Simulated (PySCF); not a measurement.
Screening by computed properties: pick the candidate that meets the target.

Each SMILES stands for a single optimised conformer of the isolated species, non-relativistic unless stated; the electronic structure was computed with PySCF and density fitting.

Dipoles, sizes and rotational constants follow the conformer. The torsions of the flexible species, by atom-mapped SMILES:
- `[CH3:1][CH2:2][P:3]([CH2:4][C:5]([F:6])([F:7])[F:8])[C:9]([CH3:10])=[O:11]`: C1–C2–P3–C4 172°, C2–P3–C4–C5 177°, P3–C4–C5–F6 -66°, C2–P3–C9–C10 -125°
- `[NH2:1][c:2]1[cH:3][cH:4][cH:5][cH:6][c:7]1[Cl:8]`: H–N1–C2–C3 22°, H–N1–C2–C3 165°
- `[F:1][C:2]([F:3])=[C:4]([F:5])[c:6]1[n:7][cH:8][cH:9][s:10]1`: C2–C4–C6–N7 0°
- `[O:1]=[S:2](=[O:3])([OH:4])[C@H:5]1[CH:6]=[CH:7][C:8]([F:9])=[CH:10]1`: O1–S2–C5–C6 -167°, H–O4–S2–O1 11°
- `[CH3:1][NH:2][SiH2:3][SiH2:4][n:5]1[cH:6][n:7][cH:8][c:9]1[F:10]`: C1–N2–Si3–Si4 58°, N2–Si3–Si4–N5 175°, Si3–Si4–N5–C6 -114°
- `[CH2:1]=[C:2]([CH3:3])[P@@:4](=[O:5])([CH2:6][CH3:7])[C:8]([F:9])([F:10])[F:11]`: C1–C2–P4–O5 4°, C2–P4–C6–C7 -177°, C2–P4–C8–F9 169°

**Question.** Wanted: HOMO–LUMO gap above 6.5 eV (PBE0/pcSseg-1) and smallest rotational constant above 0.57 GHz (GFN2-xTB), at GFN2-xTB geometries. Which candidate meets both?
A. `FC(F)=C(F)c1nccs1`
B. `C(P(CC(F)(F)F)C(=O)C)C`
C. `Nc1ccccc1Cl`
D. `CC#CC([SiH3])[SiH3]`
E. `O=S(=O)(O)[C@H]1C=CC(F)=C1`

**Answer.** D. Computed values:
```
                   species  HOMO–LUMO gap  smallest rotational constant
         FC(F)=C(F)c1nccs1        5.09 eV                     0.595 GHz
O=S(=O)(O)[C@H]1C=CC(F)=C1        5.44 eV                     0.792 GHz
    C(P(CC(F)(F)F)C(=O)C)C        5.57 eV                     0.536 GHz
               Nc1ccccc1Cl        5.80 eV                     1.023 GHz
       CC#CC([SiH3])[SiH3]        7.29 eV                     0.934 GHz
```

**Question.** Wanted: HOMO energy below -6.7 eV (PBE0/pcSseg-1) and dipole moment above 3.5 D (PBE0/pcSseg-1), at GFN2-xTB geometries. Which candidate meets both?
A. `CN[SiH2][SiH2]n1cncc1F`
B. `c1(Cl)ccccc1N`
C. `C=C(C)[P@@](=O)(CC)C(F)(F)F`
D. `CCP(CC(F)(F)F)C(C)=O`

**Answer.** C. Computed values:
```csv
species,HOMO energy,dipole moment
C=C(C)[P@@](=O)(CC)C(F)(F)F,-8.17 eV,4.29 D
CCP(CC(F)(F)F)C(C)=O,-6.91 eV,2.79 D
CN[SiH2][SiH2]n1cncc1F,-6.58 eV,4.99 D
c1(Cl)ccccc1N,-6.11 eV,1.92 D
```

Run times: 7 timed runs behind this (PBE0/pcSseg-1 NMR shielding; inputs of 12 to 21 atoms) took 18 to 57 s of wall time each (median 30 s), on one thread of Arm Neoverse V1 or Arm Neoverse V2 (where recorded). Some hosts were shared with other jobs.
